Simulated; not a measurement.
3-(3-methylthiophen-2-yl)pyridine (C₁₀H₉NS), SMILES Cc1ccsc1-c1cccnc1. Atoms are numbered in the order given.

```xyz
21

C     -1.7867    -1.3241     1.5556
C     -1.7729    -0.3576     0.4120
C     -2.9645     0.1850    -0.1578
C     -2.7304     1.0802    -1.1655
S     -1.0538     1.2822    -1.4482
C     -0.6393     0.1539    -0.1962
C      0.7719    -0.1197     0.0837
C      1.7386     0.8964     0.0757
C      3.0639     0.5794     0.3452
C      3.3880    -0.7480     0.6255
N      2.4893    -1.7286     0.6267
C      1.2269    -1.4227     0.3553
H     -2.6294    -1.1106     2.2296
H     -0.8594    -1.2747     2.1431
H     -1.9045    -2.3642     1.2091
H     -3.9658    -0.0807     0.1862
H     -3.4588     1.6296    -1.7603
H      1.4403     1.9284    -0.1279
H      3.8365     1.3511     0.3491
H      4.4222    -1.0298     0.8542
H      0.5186    -2.2574     0.3274
```
Charge 0, spin multiplicity 1.

Geometry optimised at PBE0-D3(BJ)/def2-SVP. The values are those of a single conformer.

Two levels are set side by side: PBE-D3(BJ)/def2-SVP and PBE0-D3(BJ)/def2-SVP. Each level has its own optimised geometry; the coordinates shown are those of the second. Differences are taken from unrounded values.

| quantity | PBE0-D3(BJ) |
|---|---|
| mean bond length (Å) | 1.304 |
| bond C1–C2 (Å) | 1.497 |
| bond C2–C3 (Å) | 1.428 |
| bond C2–C6 (Å) | 1.384 |
| bond C3–C4 (Å) | 1.368 |
| bond C4–S5 (Å) | 1.712 |
| bond S5–C6 (Å) | 1.736 |
| bond C6–C7 (Å) | 1.464 |
| bond C7–C8 (Å) | 1.403 |
| bond C7–C12 (Å) | 1.407 |
| bond C8–C9 (Å) | 1.389 |
| bond C9–C10 (Å) | 1.395 |
| bond C10–N11 (Å) | 1.330 |
| bond N11–C12 (Å) | 1.327 |
| bond C1–H13 (Å) | 1.100 |
| bond C1–H14 (Å) | 1.099 |
| bond C1–H15 (Å) | 1.103 |

Question: What does PBE-D3(BJ) give, and how far is it from PBE0-D3(BJ)? (An estimate is asked for; the answer gives what the named calculation found.)

Answer: 
```json
[
 {"quantity": "mean bond length (Å)", "PBE-D3(BJ)": "1.314", "PBE-D3(BJ) minus PBE0-D3(BJ)": "0.010"},
 {"quantity": "bond C1–C2 (Å)", "PBE-D3(BJ)": "1.505", "PBE-D3(BJ) minus PBE0-D3(BJ)": "0.007"},
 {"quantity": "bond C2–C3 (Å)", "PBE-D3(BJ)": "1.433", "PBE-D3(BJ) minus PBE0-D3(BJ)": "0.005"},
 {"quantity": "bond C2–C6 (Å)", "PBE-D3(BJ)": "1.399", "PBE-D3(BJ) minus PBE0-D3(BJ)": "0.015"},
 {"quantity": "bond C3–C4 (Å)", "PBE-D3(BJ)": "1.380", "PBE-D3(BJ) minus PBE0-D3(BJ)": "0.012"},
 {"quantity": "bond C4–S5 (Å)", "PBE-D3(BJ)": "1.726", "PBE-D3(BJ) minus PBE0-D3(BJ)": "0.014"},
 {"quantity": "bond S5–C6 (Å)", "PBE-D3(BJ)": "1.754", "PBE-D3(BJ) minus PBE0-D3(BJ)": "0.018"},
 {"quantity": "bond C6–C7 (Å)", "PBE-D3(BJ)": "1.467", "PBE-D3(BJ) minus PBE0-D3(BJ)": "0.002"},
 {"quantity": "bond C7–C8 (Å)", "PBE-D3(BJ)": "1.415", "PBE-D3(BJ) minus PBE0-D3(BJ)": "0.012"},
 {"quantity": "bond C7–C12 (Å)", "PBE-D3(BJ)": "1.419", "PBE-D3(BJ) minus PBE0-D3(BJ)": "0.013"},
 {"quantity": "bond C8–C9 (Å)", "PBE-D3(BJ)": "1.398", "PBE-D3(BJ) minus PBE0-D3(BJ)": "0.009"},
 {"quantity": "bond C9–C10 (Å)", "PBE-D3(BJ)": "1.405", "PBE-D3(BJ) minus PBE0-D3(BJ)": "0.010"},
 {"quantity": "bond C10–N11 (Å)", "PBE-D3(BJ)": "1.342", "PBE-D3(BJ) minus PBE0-D3(BJ)": "0.012"},
 {"quantity": "bond N11–C12 (Å)", "PBE-D3(BJ)": "1.338", "PBE-D3(BJ) minus PBE0-D3(BJ)": "0.012"},
 {"quantity": "bond C1–H13 (Å)", "PBE-D3(BJ)": "1.108", "PBE-D3(BJ) minus PBE0-D3(BJ)": "0.008"},
 {"quantity": "bond C1–H14 (Å)", "PBE-D3(BJ)": "1.107", "PBE-D3(BJ) minus PBE0-D3(BJ)": "0.008"},
 {"quantity": "bond C1–H15 (Å)", "PBE-D3(BJ)": "1.111", "PBE-D3(BJ) minus PBE0-D3(BJ)": "0.009"}
]
```

GGA bonds tend to be longer and softer than those of functionals with exact exchange. Differences between two approximate levels are no errors against the true value.
